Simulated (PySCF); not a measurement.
Input for PySCF:
```python
from pyscf import gto, scf, dft

mol = gto.Mole()
mol.atom = '''
    O    -0.082933   -1.336637    1.403075
    Si    0.637595   -0.306986    0.383995
    O     1.248342    0.927343    1.233910
    O     1.832754   -1.060329   -0.400437
    O    -0.419752    0.235815   -0.726983
    Si   -1.842553    0.881900   -1.126914
    H    -0.602211   -0.987955    2.121266
    H     1.854266    1.522131    0.802153
    H     1.639106   -1.870365   -0.862450
    H    -1.726600    1.078315   -2.569653
    H    -2.019147    2.141700   -0.399851
    H    -2.903293   -0.062157   -0.767125
'''
mol.basis = 'def2-sv(p)'
mol.charge = 0
mol.spin = 0
mol.verbose = 4
mol.max_memory = 1800
mol.build()

mf = dft.RKS(mol)
mf.xc = 'r2scan'
mf = mf.density_fit(auxbasis='def2-universal-jkfit')
mf.kernel()
```

Predict the total energy from PySCF with DF-R2SCAN/def2-SV(P).

-883.0556 Eh

Give the number of basis functions at the level DF-R2SCAN/def2-SV(P).

104

Estimate the Mulliken (on the basis functions themselves) charges in atom order that DF-R2SCAN/def2-SV(P) returns for this input.

O1 -0.58, Si2 0.99, O3 -0.58, O4 -0.57, O5 -0.59, Si6 0.45, H7 0.35, H8 0.35, H9 0.35, H10 -0.06, H11 -0.06, H12 -0.06

Predict the nuclear repulsion energy from DF-R2SCAN/def2-SV(P).

415.3953 Eh

What HOMO energy does DF-R2SCAN/def2-SV(P) give?

-7.33 eV

Estimate the HOMO-LUMO gap that DF-R2SCAN/def2-SV(P) returns for this input.

7.50 eV
